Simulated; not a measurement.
Reactions of `P[SiH2][SeH]`.

Gas-phase electronic energies from the program, PBE0-D4/def2-TZVP geometries. CBS: MP2 limit from def2 TZ/QZ plus the TZ coupled-cluster correction, frozen cores. This one scheme is used for every species. def2 core potentials past Kr. For In, Se outer-core shells are correlated without core-valence functions, which leaves a few kJ/mol of doubt a bond. Scalar relativity is left out up to krypton. Each species was taken in one conformer, which may not be the lowest.

Question: Order these by ΔE at CCSD(T)/CBS, lowest first. (Best estimate.)
A. `P[SiH2][SeH]` + `C=CCl` → `[SiH3]P` + `C=C(Cl)[SeH]`
B. `P[SiH2][SeH]` → `P[SeH]` + `[SiH2]`
C. `P[SiH2][SeH]` + H₂Se → `[SeH][SeH]` + `[SiH3]P`
D. `P[SiH2][SeH]` + H₂S → `S[SiH2][SeH]` + PH₃
E. `P[SiH2][SeH]` + `[Cl][InH2]` → `[Cl][InH][SeH]` + `[SiH3]P`
F. `P[SiH2][SeH]` + CH₃SH → `SC[SiH2][SeH]` + PH₃
G. `P[SiH2][SeH]` + `CS[SiH2]O` → `CSP` + `O[SiH2][SiH2][SeH]`

Answer: E (-0.55 eV), D (-0.37 eV), F (+0.27 eV), C (+0.69 eV), G (+0.88 eV), A (+1.14 eV), B (+3.16 eV).

Largest T1 diagnostic: 0.014, for `[SiH2]`.

Wall-clock times of runs on species here: PBE0-D4/def2-TZVP vibrational analysis (17 runs), 0.9 s to 3.1 min each. They ran on 2 to 4 threads of various AMD EPYC, Arm Neoverse and Intel Xeon processors (where recorded). Some shared hosts; development build.
